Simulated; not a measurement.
Isolated molecules relaxed with PBE0-D4/def2-TZVP; ΔE leaves out vibrations. CCSD(T)/CBS adds triple-zeta CCSD(T) − MP2 to the extrapolated MP2 energy (def2 sets, frozen cores). This one scheme is used for every species. Functionals use def2-TZVPP. B3LYP here is the variant with VWN-RPA as its local correlation; programs differ in this. Each species was taken in one conformer, which may not be the lowest.

Reaction (substitution at a C–B bond): `COCBF` + NH₃ → `COCN` + `BF`

`COCBF`:

Cartesian coordinates in Å:
```
C 1.248 -0.726 -0.594
O 0.475 0.382 -0.960
C -0.262 0.895 0.127
B -1.504 0.041 0.557
F -2.233 0.469 1.577
H 1.997 -0.459 0.166
H 0.631 -1.545 -0.196
H 1.762 -1.080 -1.488
H 0.392 1.103 0.992
H -0.641 1.880 -0.183
H -1.865 -0.959 0.002
```

NH₃:

```xyz
4

N     0.046   -0.134   -0.243
H    -0.941   -0.082   -0.026
H     0.498   -0.600    0.534
H     0.397    0.816   -0.265
```

`COCN`:

Cartesian coordinates in Å:
```
C -0.902 1.094 -0.287
O 0.017 0.757 0.714
C 0.337 -0.621 0.748
N 1.118 -1.130 -0.334
H -1.823 0.499 -0.205
H -1.154 2.147 -0.161
H -0.490 0.959 -1.297
H 0.893 -0.751 1.678
H -0.590 -1.208 0.806
H 1.976 -0.607 -0.452
H 0.617 -1.140 -1.211
```

`BF`:

Z-matrix (Å, degrees):
```
B
F 1 1.317
H 1 1.197 2 117.8
H 1 1.198 2 117.8 3 -180.0
```

```csv
level,ΔE (kJ/mol),difference from CCSD(T)/CBS
PBE0-D4,44.0,0.2
B3LYP-D4,41.6,-2.2
ωB97X-V,40.5,-3.3
B2PLYP,40.7,-3.1
r2SCAN,45.6,1.8
B3LYP,41.5,-2.3
MP2/def2-TZVPP,40.8,-3.0
HF/def2-QZVPP,34.7,-9.1
SCS-MP2/def2-QZVPP,39.7,-4.1
CCSD/CBS(def2),44.1,0.3
CCSD(T)/CBS,43.8,0
```

Largest T1 diagnostic among the species: 0.013.

In def2-TZVPP, CCSD(T) changes the Hartree–Fock value by +6.3 kJ/mol (the triples alone add −0.3 kJ/mol) and MP2 changes it by +6.2 kJ/mol.

CCSD(T)/CBS has its own doubt, a few kJ/mol and more with outer-core shells, so smaller differences from it don't rank the levels.

Wall-clock times of runs on species here (4 to 11 atoms): PBE0-D4/def2-TZVPP single point (4 runs), 0.3 to 2.6 s each on 2 to 4 threads; wB97X-V/def2-TZVPP single point (4 runs), 0.95 to 6.5 s each on 2 to 4 threads; CCSD(T)/def2-QZVPP single point (3 runs), 4.8 to 47 s each on 2 threads, plus one NVIDIA H100 GPU for one of the runs; MP2/def2-QZVPP single point, 19 s on 4 threads. They ran on AMD EPYC 7R13 or Arm Neoverse V1 (where recorded). Some hosts and some GPUs were shared, so the times are rough. The program was a development build.
